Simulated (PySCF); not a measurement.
[Ho(OCH3)2]+ at several levels of theory

Computed with PySCF 2.14.0 (density fitting, no spin-orbit coupling) at the geometry relaxed with PBE0:

```xyz
11
[Ho(OCH3)2]+ (singlet in the valence; each metal's 4f electrons, 10 of them, lie in its core potential, out of spins and levels)
Ho    0.0000    0.0000   -0.9236
O     1.6101    0.0000    0.1669
C     2.5875    0.0000    1.1759
H     3.5931    0.0000    0.7273
H     2.4847    0.8939    1.8106
H     2.4847   -0.8939    1.8106
O    -1.6101    0.0000    0.1669
C    -2.5875    0.0000    1.1759
H    -3.5931    0.0000    0.7273
H    -2.4847   -0.8939    1.8106
H    -2.4847    0.8939    1.8106
```

| level | basis | state | HOMO (eV) | gap (eV) | charge on Ho1 (e) | population of f-type functions on Ho1 (polarisation alone where 4f lies in the core) | dipole about the centre of mass (D) | largest force component (eV/Å) |
| --- | --- | --- | --- | --- | --- | --- | --- | --- |
| PBE0 | Ho lcecp-1-SVP with ECP56, O def2-SVP, C def2-SVP, H def2-SVP | singlet | -12.09 | 5.25 | 1.40 | 0.07 | 2.99 | 0.01 |
| wB97X | the same | singlet | -14.44 | 9.64 | 1.43 | 0.08 | 3.38 | 1.02 |
| PBE0 | Ho lcecp-1-TZVP with ECP56, O def2-TZVP, C def2-TZVP, H def2-TZVP | singlet | -12.10 | 5.26 | 1.68 | 0.08 | 3.19 | 0.33 |

In the lcecp rows the 4f levels are missing from HOMO and gap, and the state counts the valence alone.

Charges are Mulliken's, which hang on the basis. The relaxation used the grid (50, 194), these runs (75, 302) or, all-electron (x2c bases, spin-free X2C Hamiltonian), (99, 590).

Task: What does TPSSh with Ho lcecp-1-SVP with ECP56, O def2-SVP, C def2-SVP, H def2-SVP give here?

Result: state singlet, HOMO (eV) -11.30, gap (eV) 4.25, charge on Ho1 (e) 1.37, population of f-type functions on Ho1 (polarisation alone where 4f lies in the core) 0.07, dipole about the centre of mass (D) 2.86, largest force component (eV/Å) 0.38. Time: 10 s on 2 threads of Arm Neoverse V2, on a shared host, from an already converged density.

In the first row's basis the gap widens with exact exchange: 4.2 to 5.2 eV for TPSSh, PBE0 (a fixed share); 9.6 eV for wB97X (rising or full at long range).

A frequency check found unstable modes (2, the lowest at -38 cm⁻¹), so the relaxed geometry is a saddle point, or these are noise. An lcecp potential fixes the number of 4f electrons, so in runs with it no electron can move into or out of that shell.
